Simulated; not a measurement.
All-electron atom: W+ in [Xe] 4f14 5d4 6s1 (the NIST ground configuration).

Method: Dirac Kohn-Sham, PBE, spin-unpolarised, spherical densities, point nucleus; open shells are shared between the two j in proportion to 2j + 1; computed with a radial shooting solver on a logarithmic mesh with Libxc functionals.

Energy parts (hartree):
part                       energy
total                 -16165.5471
kinetic                18217.6927
electron-nucleus      -40364.6806
Hartree                 6306.3289
exchange-correlation    -324.8880

Orbitals (lengths in bohr, moments of r in powers of bohr; <r^-3> diverges for s and p1/2):
orbital  occ.  eigenvalue (hartree)      <r>       <r^4>  <r^-3>   <1/r>
1s1/2       2             -2550.678  0.01834   5.815e-07       -   87.13
2s1/2       2             -440.1572  0.07693  0.00008703       -   21.20
2p1/2       2             -420.8750  0.06365  0.00005245       -   21.15
2p3/2       4             -371.1571  0.07161  0.00007642   16320   17.77
3s1/2       2             -101.5753   0.2005    0.003217       -   7.779
3p1/2       2             -92.99864   0.1906    0.002840       -   7.692
3p3/2       4             -82.24766   0.2053    0.003753    3693   6.817
3d3/2       4             -67.82849   0.1797    0.002549   638.4   6.711
3d5/2       6             -65.49090   0.1842    0.002775   543.0   6.504
4s1/2       2             -21.17232   0.4494     0.07568       -   3.269
4p1/2       2             -17.61688   0.4546     0.08278       -   3.157
4p3/2       4             -15.12559   0.4878      0.1095   856.3   2.853
4d3/2       4              -9.29201   0.5048      0.1411   129.7   2.638
4d5/2       6              -8.83305   0.5162      0.1542   108.0   2.565
4f5/2       6              -1.53748   0.6030      0.4973   19.62   2.100
4f7/2       8              -1.45526   0.6127      0.5366   18.69   2.069
5s1/2       2              -3.17412    1.068       2.429       -   1.263
5p1/2       2              -2.12315    1.178       3.805       -   1.132
5p3/2       4              -1.76272    1.282       5.390   121.3   1.024
5d3/2     1.6              -0.44827    1.925       37.64   8.402  0.6815
5d5/2     2.4              -0.41968    1.998       44.03   6.717  0.6556
6s1/2       1              -0.44765    2.963       149.9       -  0.4277

The highest occupied level is 5d5/2 at -11.420 eV. Summed over all electrons, <r^2> = 53.99 bohr^2, which gives a Langevin (diamagnetic) susceptibility term of -42.8 x 10^-6 cm^3/mol.

The run behind this took 0.25 s of wall time on one thread (processor not recorded).
